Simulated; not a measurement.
`C#[C][GeH2][GaH2]` and `C#[C][GeH2][SiH3]` differ in one atom or group.

PBE0-D4/def2-TZVP geometries, multiplicity 1.

Scalar relativity is left out up to krypton.

```
                                        property  `C#[C][GeH2][GaH2]`
  size of the dipole moment (PBE/def2-TZVPP) / D                 0.57
size of the dipole moment (B3LYP/def2-TZVPP) / D                 0.59
             HOMO–LUMO gap (PBE/def2-TZVPP) / eV                 3.35
              HOMO energy (PBE0/def2-TZVPP) / eV                -7.35
              LUMO energy (PBE0/def2-TZVPP) / eV                -2.15
             LUMO energy (B3LYP/def2-TZVPP) / eV                -2.42
```

Question: Give the same properties after the change, and the shifts. (Best estimate.)

Answer: Computed: 
```
                                        property  `C#[C][GeH2][SiH3]`  shift
  size of the dipole moment (PBE/def2-TZVPP) / D                 0.31  -0.26
size of the dipole moment (B3LYP/def2-TZVPP) / D                 0.34  -0.25
             HOMO–LUMO gap (PBE/def2-TZVPP) / eV                 5.76   2.41
              HOMO energy (PBE0/def2-TZVPP) / eV                -7.80  -0.45
              LUMO energy (PBE0/def2-TZVPP) / eV                -0.03   2.12
             LUMO energy (B3LYP/def2-TZVPP) / eV                -0.22   2.20
```

With PBE0 the HOMO falls by 0.45 eV and the LUMO rises by 2.12 eV, so the gap widens by about 2.57 eV. PBE moves the HOMO by -0.37 eV and ωB97M-V by -0.52 eV. Dipoles are sizes alone; their direction can turn.

Positive LUMOs are unbound, so they and the gaps depend on the basis.

B3LYP here is the variant with VWN-RPA as its local correlation; programs differ in this.

Wall-clock times of runs on species here (9 to 10 atoms): PBE0-D4/def2-TZVPP single point (2 runs), 2.7 to 2.9 s each; B97M-V/def2-TZVPP single point, 8.5 s; wB97M-V/def2-TZVPP single point (2 runs), 10 to 11 s each; PBE0-D4/def2-TZVP relaxation (2 runs), 17 to 83 s each; PBE0-D4/def2-TZVP vibrational analysis, 2 min. They ran on 4 threads of Arm Neoverse V1 or Arm Neoverse V2. The hosts were shared, so the times are rough. The program was a development build.
